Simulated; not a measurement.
**Abstraction of H: SbHF2 + C2H2N → SbF2 + C2H3N**

Species: SbHF2 `[F][SbH][F]`, singlet; C2H2N `[CH2]C#N`, doublet; SbF2 `[F][Sb][F]`, doublet; C2H3N (acetonitrile) `CC#N`, singlet. A radical takes H: the energy is the difference in strength between the Sb–H bond broken and the C–H bond made.

Shapes, held fixed at every level: PBE0-D4/def2-TZVP. Programs: an electronic-structure code. The zero-point and thermal change to 298 K, harmonic and unscaled (PBE0-D4/def2-TZVP), is +17.2 kJ/mol.

| level | kind | ΔH(298 K) (kJ/mol) | core time (sum over the molecules) |
| --- | --- | --- | --- |
| HF/def2-SVP | Hartree–Fock | -102.9 | – |
| SPW92/def2-TZVPP | LDA | -132.3 | 6.7 s |
| r2SCAN-D4/def2-TZVPP | meta-GGA | -112.4 | 24 s |
| BHLYP-D4/def2-TZVPP | global hybrid | -121.0 | 15 s |
| PBE0-D4/def2-TZVPP | global hybrid | -125.5 | 14 s |
| wB97M-V/def2-TZVPP | range-separated hybrid | -135.7 | 42 s |
| B2PLYP/def2-TZVPP | double hybrid | -132.5 | 24 s |

B2PLYP/def2-TZVPP gives ΔH(298 K) = -132.5 kJ/mol; the levels span -135.7 to -102.9. The median of the levels is -125.5. No measured value is set beside it here. Spin contamination: C2H2N (⟨S²⟩ up to 0.93). Open shells run unrestricted. For atoms past krypton def2 sets carry core potentials with scalar relativity. Outer-core shells of Sb are correlated, in sets that cover them unevenly. Core time is wall time times threads, on shared x86 and Arm servers, and rough.

Timing: 32 timed runs behind this (inputs of 3 to 6 atoms) needed 0.25 to 36 s of wall time each (median 2.3 s), on 2 to 4 threads of Intel Xeon Platinum 8488C (where recorded). Of these: BHLYP-D4/def2-TZVPP single point (4 runs), 0.5 to 3.1 s each; PBE0-D4/def2-TZVP vibrational analysis (4 runs), 12 to 36 s each. The times give a sense of scale, and aren't a controlled comparison. Some hosts were shared with other jobs. The program was a development build.
